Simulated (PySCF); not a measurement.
germanium monoselenide: calculation against experiment

**Experimental background.**

NIST CCCBDB Release 22 (SRD 101), experimental dipoles lists, for the gas: dipole moment (vibrational ground state) 1.648 D.

Liu, Meijer, Perez-Rios, Phys. Chem. Chem. Phys. 22 (2020) 24191 lists, for the gas: dipole moment 1.648 D.

The results are set against them at the end.

Compound: germanium monoselenide, GeSe.
SMILES with atom numbers: `[Ge-:1]#[Se+:2]`

Cartesian coordinates in Å at the PBE0-D3(BJ)/def2-TZVP level; atoms count from 1:
```xyz
2
GeSe angstrom
Ge    -0.979   -0.404    0.127
Se     0.997    0.375   -0.139
```

Runs made with PySCF (gas phase, on this PBE0-D3(BJ)/def2-TZVP geometry; no spin–orbit coupling):

```json
{"level": "PBE0-D3(BJ)/def2-TZVP, grid level 2", "job": "geometry optimisation from a GFN2-xTB start shaken at random", "basis functions": "96", "wall time": "20 s"}
{"level": "PBE0/pcSseg-2", "job": "shieldings, charges and field gradients", "basis functions": "126", "wall time": "10 s"}
{"level": "CAM-B3LYP/aug-cc-pVTZ", "job": "10 singlets by full TDDFT, 4 Tamm–Dancoff triplets, polarisability", "basis functions": "118", "wall time": "6.7 s"}
{"level": "PBE0/aug-cc-pVTZ", "job": "10 singlets by full TDDFT, 4 Tamm–Dancoff triplets, polarisability, dynamic polarisability", "basis functions": "118", "wall time": "6.8 s"}
{"level": "wB97X-D/aug-cc-pVTZ", "job": "10 singlets by full TDDFT, 4 Tamm–Dancoff triplets, polarisability, ΔSCF ions", "basis functions": "118", "wall time": "22 s"}
```

Hardware: an Intel Xeon Platinum 8259CL at 2.50 GHz with one thread, on a shared host.

## Comparison

**Dipole moment.** Measured: 1.648 D (NIST CCCBDB Release 22 (SRD 101), experimental dipoles) and 1.648 D (Liu, Meijer, Perez-Rios, Phys. Chem. Chem. Phys. 22 (2020) 24191). Differences are taken against the first.

```json
{"level": "PBE0-D3(BJ)/def2-TZVP", "computed (D)": "1.900", "computed − measured (D)": "+0.252", "% (from the printed values)": "+15"}
{"level": "PBE0/pcSseg-2", "computed (D)": "1.955", "computed − measured (D)": "+0.307", "% (from the printed values)": "+19"}
{"level": "CAM-B3LYP/aug-cc-pVTZ", "computed (D)": "2.058", "computed − measured (D)": "+0.410", "% (from the printed values)": "+25"}
{"level": "PBE0/aug-cc-pVTZ", "computed (D)": "1.880", "computed − measured (D)": "+0.232", "% (from the printed values)": "+14"}
{"level": "wB97X-D/aug-cc-pVTZ", "computed (D)": "1.992", "computed − measured (D)": "+0.344", "% (from the printed values)": "+21"}
```

Closest is PBE0/aug-cc-pVTZ (+0.232 D), furthest CAM-B3LYP/aug-cc-pVTZ (+0.410 D); one molecule doesn't rank methods. All 5 levels lie above the measurement. The computed dipoles belong to one fixed geometry; measured ones are averaged over vibrations unless marked μe. Magnitudes are compared, not signs.

No measured geometry was used, and the causes of the misses weren't examined.
